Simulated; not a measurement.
Consider the formal exchange of groups at the Si–N bond: `OC/C(O)=N\[SiH3]` + `[SiH3]B1C[SiH2]1` → `[SiH3]B1C[SiH]1[SiH3]` + `N=C(O)CO`.

Calculated with an electronic-structure code (gas phase, PBE0-D4/def2-TZVP geometries, no zero-point term in ΔE). CBS: MP2 limit from def2 TZ/QZ plus the TZ coupled-cluster correction, frozen cores. DFT in def2-TZVPP. B3LYP here is the variant with VWN-RPA as its local correlation; programs differ in this. Each species was taken in one conformer, which may not be the lowest.

| level | ΔE (kJ/mol) | difference from CCSD(T)/CBS |
| --- | --- | --- |
| PBE-D4 | 22.0 | -13.1 |
| r2SCAN-D4 | 33.7 | -1.4 |
| PBE0-D4 | 25.8 | -9.3 |
| B3LYP-D4 | 38.9 | 3.8 |
| ωB97X-V | 36.5 | 1.4 |
| PBE | 20.6 | -14.5 |
| PBE0 | 24.7 | -10.4 |
| B3LYP | 36.6 | 1.5 |
| HF/def2-TZVPP | 48.9 | 13.8 |
| SCS-MP2/def2-TZVPP | 43.7 | 8.6 |
| CCSD/def2-TZVPP | 35.8 | 0.7 |
| HF/def2-QZVPP | 49.8 | 14.7 |
| MP2/def2-QZVPP | 43.5 | 8.4 |
| SCS-MP2/def2-QZVPP | 44.2 | 9.1 |
| MP2/CBS(def2) | 43.5 | 8.4 |
| CCSD/CBS(def2) | 36.7 | 1.6 |
| CCSD(T)/CBS | 35.1 | 0 |

Largest T1 diagnostic among the species: 0.015.

From PBE to PBE0 (25 % exact exchange), in def2-TZVPP and without D4, ΔE moves by +4.2 kJ/mol. In def2-TZVPP, CCSD(T) changes the Hartree–Fock value by −14.6 kJ/mol (the triples alone add −1.6 kJ/mol) and MP2 changes it by −6.2 kJ/mol.

CCSD(T)/CBS has its own doubt, a few kJ/mol and more with outer-core shells, so smaller differences from it don't rank the levels.

Wall times of runs on species here (10 to 14 atoms): PBE-D4/def2-TZVPP single point (4 runs), 1.9 to 7 s each on 2 to 4 threads, plus one NVIDIA H100 GPU for one of the runs; CCSD(T)/def2-TZVPP single point (4 runs), 10 s to 13 min each on 2 to 4 threads, plus one NVIDIA H100 GPU for one of the runs. They ran on various AMD EPYC and Arm Neoverse processors. The hosts and some GPUs were shared, so the times are rough. The program was a development build.
